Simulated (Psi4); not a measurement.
C4H6 (SMILES C1[C@H]2C[C@@H]12), singlet, geometry from GFN2-xTB, atoms displaced at random by about 0.1 Å a coordinate. Base run: PBE0/STO-3G run with Psi4 1.11.

Input for Psi4:
```
memory 2 GB

molecule {
0 1
  C     0.05129106    1.14263585    0.34216028
  C    -0.02189664   -1.23940585    0.43714208
  C     0.68974370   -0.01285455   -0.35154597
  C    -0.77933515   -0.01794201   -0.53138652
  H     0.05592104    1.08240110    1.35780534
  H     0.23192080    2.06213200   -0.01459058
  H     0.08135070   -1.11829321    1.36822219
  H    -0.01117205   -2.22678699    0.00612401
  H     1.59318447   -0.08628365   -1.18412018
  H    -1.48394006    0.08651462   -0.97697778
}

set basis sto-3g

optimize('pbe0')
print_variables()
```

Each row names what was changed in the base input (with any setting that the change needs).

```csv
change,ΔE vs base (kJ/mol),optimiser steps,core-seconds (rough),outcome
base,0.00,10,80,converged
hess_update = powell,0.00,12,100,converged
intrafrag_hess = fischer,0.00,12,100,converged
hess_update = none,0.00,20,200,converged
g_convergence = gau,0.00,10,80,converged
g_convergence = gau_tight,0.00,13,100,converged
step_type = sd,-,-,-,cut at the time limit
```
